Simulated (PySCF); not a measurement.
³³S chemical shifts

[PySCF: σ from GIAO-PBE0/pcSseg-1; PBE0-D3(BJ)/def2-SVP geometry; averaged over atoms made equivalent by symmetry, fast rotation or ring inversion; non-relativistic; no solvent model; a single conformation]

Shieldings were converted by a linear fit to measured shifts: ³³S: δ = 137.62 − 0.912σ (rms 32.3 ppm, 18 shifts vs sulfate, solution or neat liquid). A few per cent of atoms miss by over 2 rms, more outside the fitted compound classes.

Question: Give the ³³S shifts of `N=C=S`.

Answer: 
```json
{"compound": "N=C=S", "environment": "thione sulfur", "δ (ppm)": "-507"}
```

Question: Match the shifts -28, -279, -377, -535, -619 ppm to `N[CH2][GeH2][SH]`, `C#[N+][S-]`, `S=C=NC1CCCCC1`, `CCCC[S@@+](C)[AlH3-]`, `CO[SiH2]OCS(C)(=O)=O`.

Answer: -28: CO[SiH2]OCS(C)(=O)=O (sulfone sulfur); -279: C#[N+][S-] (sulfur bonded to N); -377: CCCC[S@@+](C)[AlH3-] (sulfur bonded to 2 C, Al); -535: S=C=NC1CCCCC1 (thione sulfur); -619: N[CH2][GeH2][SH] (sulfur bonded to Ge, H).

Relativistic effects, spin–orbit coupling among them, are left out; they matter for the fourth-row atoms present and their neighbours.

Timing: 6 timed runs behind this (PBE0/pcSseg-1 NMR shielding; inputs of 4 to 22 atoms) took 2.6 to 76 s of wall time each (median 25 s), on one thread of Arm Neoverse V1 or Intel Xeon 6975P-C (where recorded). Some hosts were shared with other jobs, which can slow a run.
